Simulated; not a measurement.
# Nudged elastic band run: BFH7NSi

Input file:

```yaml
crystal:
  periodic: [false, false, false]
  atoms:
    - { symbol: B, position_ang: [0.145777, 0.233226, 0.142204] }
    - { symbol: H, position_ang: [0.774065, -0.405826, 0.960779] }
    - { symbol: F, position_ang: [0.93336, 0.730758, -0.924097] }
    - { symbol: H, position_ang: [-0.909267, -0.252737, -0.219941] }
    - { symbol: "N", position_ang: [-0.29413, 1.656931, 0.883348] }
    - { symbol: H, position_ang: [0.403691, 1.916841, 1.580372] }
    - { symbol: Si, position_ang: [-0.376716, 2.904629, -0.449744] }
    - { symbol: H, position_ang: [-1.116981, 2.337112, -1.592144] }
    - { symbol: H, position_ang: [-1.169983, 4.025164, 0.136443] }
    - { symbol: H, position_ang: [0.982157, 3.402612, -0.738813] }
    - { symbol: H, position_ang: [-1.179776, 1.55169, 1.376291] }
basis:
  gaussian: { orbitals: "6-31G*" }
hamiltonian:
  xc: pbe0
neb:
  order_check: false
  images: 7
  f_tol: 0.03
  max_iterations: 50
  final_atoms:
    - { symbol: B, position_ang: [0.49250511, 0.43833999, -0.62516651] }
    - { symbol: H, position_ang: [-1.35023384, 0.31509519, 2.91392768] }
    - { symbol: F, position_ang: [1.35398873, -0.49092247, -0.20116405] }
    - { symbol: H, position_ang: [-0.29502141, 0.14917204, -1.47959235] }
    - { symbol: "N", position_ang: [0.53105244, 1.7270053, -0.05876834] }
    - { symbol: H, position_ang: [1.24096077, 1.8644285, 0.6544671] }
    - { symbol: Si, position_ang: [-0.47526488, 3.09400912, -0.49326217] }
    - { symbol: H, position_ang: [-1.47946431, 2.61080189, -1.47215314] }
    - { symbol: H, position_ang: [-1.15608458, 3.6429407, 0.71187854] }
    - { symbol: H, position_ang: [0.33213771, 4.18946412, -1.09922136] }
    - { symbol: H, position_ang: [-1.00237873, 0.56006562, 2.3037526] }
  initial_path:
    images:
      - { positions_ang: [[0.145777, 0.233226, 0.142204], [0.774065, -0.405826, 0.960779], [0.93336, 0.730758, -0.924097], [-0.909267, -0.252737, -0.219941], [-0.29413, 1.656931, 0.883348], [0.403691, 1.916841, 1.580372], [-0.376716, 2.904629, -0.449744], [-1.116981, 2.337112, -1.592144], [-1.169983, 4.025164, 0.136443], [0.982157, 3.402612, -0.738813], [-1.179776, 1.55169, 1.376291]] }
      - { positions_ang: [[0.09113, 0.17337857, 0.10875142], [0.56946257, -0.30355515, 1.10760968], [0.96422958, 0.53320708, -0.86114539], [-0.96024569, -0.18090526, -0.30688925], [-0.19656761, 1.67916637, 0.8070012], [0.43190107, 1.92664907, 1.56729996], [-0.39738196, 2.95560441, -0.46053555], [-1.05326877, 2.39659947, -1.641845], [-1.27616015, 3.96503132, 0.13434655], [0.89468932, 3.56707593, -0.72317164], [-0.87559136, 1.38814819, 1.42327603]] }
      - { positions_ang: [[0.03648299, 0.11353115, 0.07529883], [0.36486015, -0.20128431, 1.25444036], [0.99509916, 0.33565615, -0.79819378], [-1.01122438, -0.10907353, -0.39383751], [-0.09900522, 1.70140173, 0.73065439], [0.46011115, 1.93645715, 1.55422792], [-0.41804793, 3.00657982, -0.4713271], [-0.98955654, 2.45608694, -1.691546], [-1.38233729, 3.90489864, 0.1322501], [0.80722165, 3.73153986, -0.70753027], [-0.57140672, 1.22460638, 1.47026105]] }
      - { positions_ang: [[-0.01816401, 0.05368372, 0.04184625], [0.16025772, -0.09901346, 1.40127104], [1.02596874, 0.13810523, -0.73524216], [-1.06220307, -0.03724179, -0.48078576], [-0.00144283, 1.7236371, 0.65430759], [0.48832122, 1.94626522, 1.54115588], [-0.43871389, 3.05755523, -0.48211865], [-0.92584432, 2.51557441, -1.74124701], [-1.48851444, 3.84476596, 0.13015365], [0.71975397, 3.89600379, -0.69188891], [-0.26722209, 1.06106458, 1.51724608]] }
      - { positions_ang: [[-0.07281102, -0.0061637, 0.00839366], [-0.04434471, 0.00325738, 1.54810173], [1.05683832, -0.05944569, -0.67229055], [-1.11318177, 0.03458995, -0.56773401], [0.09611956, 1.74587247, 0.57796079], [0.51653129, 1.95607329, 1.52808383], [-0.45937986, 3.10853064, -0.4929102], [-0.86213209, 2.57506189, -1.79094801], [-1.59469158, 3.78463328, 0.1280572], [0.63228629, 4.06046773, -0.67624754], [0.03696255, 0.89752277, 1.5642311]] }
      - { positions_ang: [[0.06851801, 0.10496222, -0.14999638], [-0.37081699, 0.08121683, 1.88955822], [1.13112592, -0.16731489, -0.55450893], [-0.90864168, 0.06323547, -0.7956986], [0.20485278, 1.74115568, 0.41877851], [0.69763866, 1.93316209, 1.30967965], [-0.46335111, 3.10490026, -0.49299819], [-1.01646514, 2.58399689, -1.71124929], [-1.48503983, 3.74921014, 0.27401254], [0.55724915, 4.09271682, -0.781991], [-0.22287277, 0.81315848, 1.74911148]] }
      - { positions_ang: [[0.20984704, 0.21608815, -0.30838642], [-0.69728927, 0.15917628, 2.2310147], [1.20541353, -0.27518408, -0.4367273], [-0.70410159, 0.091881, -1.02366318], [0.313586, 1.73643889, 0.25959623], [0.87874603, 1.9102509, 1.09127547], [-0.46732237, 3.10126988, -0.49308618], [-1.1707982, 2.59293189, -1.63155058], [-1.37538808, 3.71378699, 0.41996787], [0.482212, 4.12496592, -0.88773445], [-0.48270809, 0.72879419, 1.93399185]] }
      - { positions_ang: [[0.35117607, 0.32721407, -0.46677647], [-1.02376156, 0.23713574, 2.57247119], [1.27970113, -0.38305328, -0.31894567], [-0.4995615, 0.12052652, -1.25162776], [0.42231922, 1.73172209, 0.10041394], [1.0598534, 1.8873397, 0.87287128], [-0.47129362, 3.0976395, -0.49317418], [-1.32513125, 2.60186689, -1.55185186], [-1.26573633, 3.67836385, 0.5659232], [0.40717486, 4.15721502, -0.99347791], [-0.74254341, 0.6444299, 2.11887223]] }
      - { positions_ang: [[0.49250511, 0.43833999, -0.62516651], [-1.35023384, 0.31509519, 2.91392768], [1.35398873, -0.49092247, -0.20116405], [-0.29502141, 0.14917204, -1.47959235], [0.53105244, 1.7270053, -0.05876834], [1.24096077, 1.8644285, 0.6544671], [-0.47526488, 3.09400912, -0.49326217], [-1.47946431, 2.61080189, -1.47215314], [-1.15608458, 3.6429407, 0.71187854], [0.33213771, 4.18946412, -1.09922136], [-1.00237873, 0.56006562, 2.3037526]] }
```

Launched with:

```bash
$ dft run input.yaml --threads 1 --pin off --max-ram 2048MiB --backend cpu --events-out ev --progress --plain --runs-dir out
```

Output, in part (warnings, iteration lines, the closing report on the highest movable image, with atoms numbered from 0):

```
NEB end point (image 0): max|allowed force component| = 1.575e-2 eV/Å (the criterion of neb.relax_end_points is 1.000e-2)
NEB end point (image 8): max|allowed force component| = 1.867e-2 eV/Å (the criterion of neb.relax_end_points is 1.000e-2)
NEB iter   1: max|band force component| = 1.490e1 eV/Å  barrier→ = 4.8184 eV  barrier← = 5.1377 eV  Δτ_max = 0.1999 Å  (216 SCF iters)
NEB iter   2: max|band force component| = 6.047e0 eV/Å  barrier→ = 3.4343 eV  barrier← = 3.7536 eV  Δτ_max = 0.2000 Å  (203 SCF iters)
NEB iter   3: max|band force component| = 2.365e0 eV/Å  barrier→ = 2.2021 eV  barrier← = 2.5214 eV  Δτ_max = 0.2000 Å  (189 SCF iters)
NEB iter   4: max|band force component| = 4.329e0 eV/Å  barrier→ = 1.6650 eV  barrier← = 1.9843 eV  Δτ_max = 0.1005 Å  (184 SCF iters)
NEB iter   5: max|band force component| = 1.028e0 eV/Å  barrier→ = 1.2674 eV  barrier← = 1.5867 eV  Δτ_max = 0.1680 Å  (181 SCF iters)
NEB iter   6: max|band force component| = 1.634e0 eV/Å  barrier→ = 1.0981 eV  barrier← = 1.4173 eV  CI = image 4  Δτ_max = 0.2000 Å  (181 SCF iters)
NEB iter   7: max|band force component| = 9.829e-1 eV/Å  barrier→ = 1.6081 eV  barrier← = 1.9274 eV  CI = image 4  Δτ_max = 0.1898 Å  (178 SCF iters)
NEB iter   8: max|band force component| = 2.416e0 eV/Å  barrier→ = 1.7301 eV  barrier← = 2.0494 eV  CI = image 4  Δτ_max = 0.0960 Å  (182 SCF iters)
NEB iter   9: max|band force component| = 1.430e0 eV/Å  barrier→ = 1.6285 eV  barrier← = 1.9477 eV  CI = image 4  Δτ_max = 0.0714 Å  (167 SCF iters)
NEB iter  10: max|band force component| = 3.031e-1 eV/Å  barrier→ = 1.5909 eV  barrier← = 1.9102 eV  CI = image 4  Δτ_max = 0.1373 Å  (171 SCF iters)
NEB iter  11: max|band force component| = 2.180e-1 eV/Å  barrier→ = 1.5795 eV  barrier← = 1.8988 eV  CI = image 4  Δτ_max = 0.1103 Å  (166 SCF iters)
NEB iter  12: max|band force component| = 1.640e-1 eV/Å  barrier→ = 1.5719 eV  barrier← = 1.8912 eV  CI = image 4  Δτ_max = 0.0911 Å  (173 SCF iters)
NEB iter  13: max|band force component| = 1.592e-1 eV/Å  barrier→ = 1.5698 eV  barrier← = 1.8891 eV  CI = image 4  Δτ_max = 0.0457 Å  (166 SCF iters)
NEB iter  14: max|band force component| = 1.142e-1 eV/Å  barrier→ = 1.5661 eV  barrier← = 1.8854 eV  CI = image 4  Δτ_max = 0.0459 Å  (159 SCF iters)
NEB iter  15: max|band force component| = 7.468e-2 eV/Å  barrier→ = 1.5626 eV  barrier← = 1.8819 eV  CI = image 4  Δτ_max = 0.0457 Å  (160 SCF iters)
NEB iter  16: max|band force component| = 4.839e-2 eV/Å  barrier→ = 1.5597 eV  barrier← = 1.8789 eV  CI = image 4  Δτ_max = 0.0457 Å  (164 SCF iters)
NEB iter  17: max|band force component| = 8.686e-2 eV/Å  barrier→ = 1.5571 eV  barrier← = 1.8764 eV  CI = image 4  Δτ_max = 0.0228 Å  (173 SCF iters)
NEB iter  18: max|band force component| = 1.864e-1 eV/Å  barrier→ = 1.5559 eV  barrier← = 1.8752 eV  CI = image 4  Δτ_max = 0.0114 Å  (171 SCF iters)
NEB iter  19: max|band force component| = 5.150e-2 eV/Å  barrier→ = 1.5553 eV  barrier← = 1.8746 eV  CI = image 4  Δτ_max = 0.0228 Å  (152 SCF iters)
NEB iter  20: max|band force component| = 5.116e-2 eV/Å  barrier→ = 1.5542 eV  barrier← = 1.8735 eV  CI = image 4  Δτ_max = 0.0456 Å  (157 SCF iters)
NEB iter  21: max|band force component| = 5.416e-2 eV/Å  barrier→ = 1.5521 eV  barrier← = 1.8713 eV  CI = image 4  Δτ_max = 0.0457 Å  (164 SCF iters)
NEB iter  22: max|band force component| = 4.666e-2 eV/Å  barrier→ = 1.5502 eV  barrier← = 1.8695 eV  CI = image 4  Δτ_max = 0.0456 Å  (170 SCF iters)
NEB iter  23: max|band force component| = 4.667e-2 eV/Å  barrier→ = 1.5487 eV  barrier← = 1.8680 eV  CI = image 4  Δτ_max = 0.0457 Å  (165 SCF iters)
NEB iter  24: max|band force component| = 3.317e-2 eV/Å  barrier→ = 1.5476 eV  barrier← = 1.8669 eV  CI = image 4  Δτ_max = 0.0457 Å  (164 SCF iters)
NEB iter  25: max|band force component| = 1.337e-1 eV/Å  barrier→ = 1.5471 eV  barrier← = 1.8664 eV  CI = image 4  Δτ_max = 0.0228 Å  (164 SCF iters)
NEB iter  26: max|band force component| = 1.071e-1 eV/Å  barrier→ = 1.5469 eV  barrier← = 1.8662 eV  CI = image 4  Δτ_max = 0.0228 Å  (154 SCF iters)
NEB iter  27: max|band force component| = 1.073e-1 eV/Å  barrier→ = 1.5468 eV  barrier← = 1.8661 eV  CI = image 4  Δτ_max = 0.0228 Å  (161 SCF iters)
NEB iter  28: max|band force component| = 4.837e-2 eV/Å  barrier→ = 1.5468 eV  barrier← = 1.8661 eV  CI = image 4  Δτ_max = 0.0456 Å  (163 SCF iters)
NEB iter  29: max|band force component| = 1.241e-2 eV/Å  barrier→ = 1.5468 eV  barrier← = 1.8661 eV  CI = image 4  Δτ_max = 0.0000 Å  (321 SCF iters)
Total energy: -12865.71128648 eV, -472.8061690860 hartree
Atom 0 at    -0.072733     0.269850     0.191560 Å, force    -0.001583    -0.001224    -0.000914 eV/Å
Atom 1 at    -0.420294     0.058106     1.517538 Å, force    -0.000047     0.000229     0.000697 eV/Å
Atom 2 at     0.955574    -0.567924    -0.091822 Å, force     0.000975     0.000410     0.000575 eV/Å
Atom 3 at    -1.123529     0.149827    -0.383834 Å, force     0.000665    -0.000281     0.000021 eV/Å
Atom 4 at     0.354564     1.780700     0.369763 Å, force    -0.001894     0.001905    -0.002185 eV/Å
Atom 5 at     1.349365     1.892796     0.540409 Å, force     0.000527    -0.000975    -0.000427 eV/Å
Atom 6 at    -0.499109     3.089348    -0.433072 Å, force     0.001126    -0.000304     0.000948 eV/Å
Atom 7 at    -0.580882     2.875669    -1.903917 Å, force     0.000147     0.000433    -0.000187 eV/Å
Atom 8 at    -1.877801     3.171641     0.115065 Å, force    -0.000045    -0.000166     0.000036 eV/Å
Atom 9 at     0.228539     4.356181    -0.149761 Å, force    -0.000116    -0.000083     0.000298 eV/Å
Atom 10 at    -0.121498     1.024207     1.382769 Å, force     0.000245     0.000055     0.001139 eV/Å
Dipole moment:     0.074302     0.439788     0.205241 e Å
```

The forces met the threshold. Neighbouring images differ by up to 1.6 eV, so the band resolves the path poorly. A vibrational analysis at the climbing image gives one clearly imaginary mode, 1457i cm⁻¹: a first-order saddle point. The orbitals stay closed-shell, which can raise the energy where a bond breaks towards radicals; this wasn't checked here.

Final band (atoms are numbered from 1 in the order of the input):

```
image  path coordinate (Å)  energy (eV)  B1–H2 (Å)  N5–H11 (Å)  H2–H11 (Å)
    0                 0.00         0.00       1.21        1.02        2.80
    1                 1.31         0.06       1.22        1.02        2.58
    2                 2.62         0.08       1.22        1.02        2.51
    3                 3.93         0.08       1.22        1.02        2.30
    4                 5.25         1.55       1.39        1.35        1.02
    5                 6.32        -0.05       2.36        2.29        0.75
    6                 7.40        -0.28       3.21        3.05        0.74
    7                 8.47        -0.31       3.77        3.02        0.74
    8                 9.55        -0.32       3.99        3.05        0.74
```

Time of the run: 11 min on 1 thread of Arm Neoverse V1, with other jobs on the host, peak memory 0.15 GiB.
